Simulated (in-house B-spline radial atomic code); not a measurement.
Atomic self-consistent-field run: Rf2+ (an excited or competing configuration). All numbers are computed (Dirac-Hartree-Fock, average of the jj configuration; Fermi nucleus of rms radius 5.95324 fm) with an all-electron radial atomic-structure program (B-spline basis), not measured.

In the input, a minus or plus after the letter marks the j = l - 1/2 or j = l + 1/2 subshell.

Command:
```bash
python run_scf.py task.json out
```
Settings (nuclear radius in fm, mass in u):
```
Z                104
configuration    1s2 2s2 2p6 3s2 3p6 3d10 4s2 4p6 4d10 4f14 5s2 5p6 5d10 5f14 5g-1 6s2 6p6 7s1
hamiltonian      dirac
method           hf
spin_polarised   False
nucleus          fermi
rms_radius       5.95324
atomic_mass      267.12179
speed_of_light   137.035999084
```

Output (hartree, bohr):
```
 radial grid: 80 intervals, B-splines of order 8, outer radius 60 bohr

 iter        energy (Eh)    residual
    1      -38686.887068    2.95e+00
    2      -38690.757265    2.69e-01
    3      -38691.390527    8.57e-02
    4      -38691.410963    3.52e-02
    5      -38691.413799    6.71e-03
    6      -38691.414048    7.49e-04
    7      -38691.414052    5.30e-05
    8      -38691.414052    1.50e-05
    9      -38691.414052    3.38e-06
   10      -38691.414052    2.12e-07

 total energy                    -38691.41405
 kinetic                           51281.5235
 electron-nucleus                -103445.9087
 electron-electron                 13472.9711

 first-order corrections (not in the total)
   Gaunt                            66.3822
   retardation                      -6.8640
   frequency dependence             -1.8159
   self-energy                      59.2652
   Uehling                         -18.2396
   Wichmann-Kroll                    1.0962
   recoil                            0.0417

 orbital      occ     eigenvalue          <r>       <r^2>       <1/r>       <r^4>     <1/r^2>       r_max    small
 1s1/2      2.000     -5809.9153    0.0112445 0.000181324     155.765  9.8901e-08     74132.5    0.006359  1.71e-01
 2s1/2      2.000     -1148.5029    0.0462382  0.00261112     40.6543 1.24965e-05     13354.2     0.03976  4.13e-02
 2p1/2      2.000     -1112.0171    0.0366809  0.00174105     40.7543   6.838e-06      4536.5     0.02718  4.17e-02
 2p3/2      4.000      -847.5031    0.0486552  0.00289085     26.2985 1.65207e-05     955.226     0.03778  3.31e-02
 3s1/2      2.000      -305.1683     0.121317    0.017028     14.5192 0.000444401      3227.2      0.1132  1.44e-02
 3p1/2      2.000      -288.3107     0.113088    0.015086     14.4515 0.000367846     1153.68      0.1039  1.44e-02
 3p3/2      4.000      -224.9330     0.134384   0.0210517     10.6197 0.000696464     247.878      0.1246  1.19e-02
 3d3/2      4.000      -199.0933     0.115198     0.01559     10.5008 0.000429065     139.946     0.09494  1.18e-02
 3d5/2      6.000      -187.3948     0.121226   0.0171373     9.84045 0.000508797     119.181      0.1002  1.12e-02
 4s1/2      2.000       -85.7316     0.261158   0.0771725     6.20304  0.00851057     913.403       0.251  5.46e-03
 4p1/2      2.000       -77.7649     0.257718   0.0757895      6.0998  0.00839715     325.202       0.246  5.37e-03
 4p3/2      4.000       -60.0738     0.296677    0.100071     4.82387   0.0145232     72.2578      0.2839  4.46e-03
 4d3/2      4.000       -47.6462     0.289628   0.0966454     4.64533   0.0142575     39.5975      0.2705  4.22e-03
 4d5/2      6.000       -44.5686     0.300691    0.103937     4.41167   0.0164195     33.8513      0.2809  4.01e-03
 4f5/2      6.000       -28.2165     0.281935   0.0920294     4.17324   0.0144819     20.9227       0.233  3.64e-03
 4f7/2      8.000       -27.3520     0.287159   0.0953143     4.08596   0.0154675     19.9548      0.2375  3.55e-03
 5s1/2      2.000       -21.7070     0.529817     0.31396     2.79991    0.137583     251.983      0.5082  1.90e-03
 5p1/2      2.000       -18.2671     0.544032    0.332592     2.68786    0.157195     86.4547      0.5169  1.79e-03
 5p3/2      4.000       -13.5804      0.62409    0.437335     2.20656    0.272403     19.4285      0.5903  1.45e-03
 5d3/2      4.000        -8.5017     0.677381     0.52126     1.98522    0.408454     9.62458      0.6205  1.21e-03
 5d5/2      6.000        -7.7962     0.704615    0.563813     1.89008    0.478643     8.18256      0.6437  1.13e-03
 5f5/2      6.000        -1.9908     0.910769    0.985633     1.43837     1.81578     3.51763      0.7341  6.95e-04
 5f7/2      8.000        -1.8729     0.937834     1.04775      1.3958     2.07777     3.28728      0.7499  6.61e-04
 5g7/2      1.000        -0.1804      9.11763      90.789    0.120871     11398.7   0.0162897       8.293  4.86e-06
 6s1/2      2.000        -4.2584      1.15314     1.48709     1.18151      3.1814     53.4108       1.058  4.83e-04
 6p1/2      2.000        -3.0757      1.25387     1.76628     1.07547     4.58983     16.5069        1.13  4.11e-04
 6p3/2      4.000        -2.2229      1.50229     2.53436    0.860913     9.51645     3.34302       1.336  2.81e-04
 7s1/2      1.000        -1.0075      2.79533     8.66186    0.452517     105.475     7.82562       2.553  8.25e-05
```

Run time, properties included: 3.1 s on 1 thread of Intel(R) Xeon(R) Platinum 8259CL CPU @ 2.50GHz, with other jobs on the host.

For the Dirac Hamiltonian the kinetic term is c α·p + (β - 1)c².
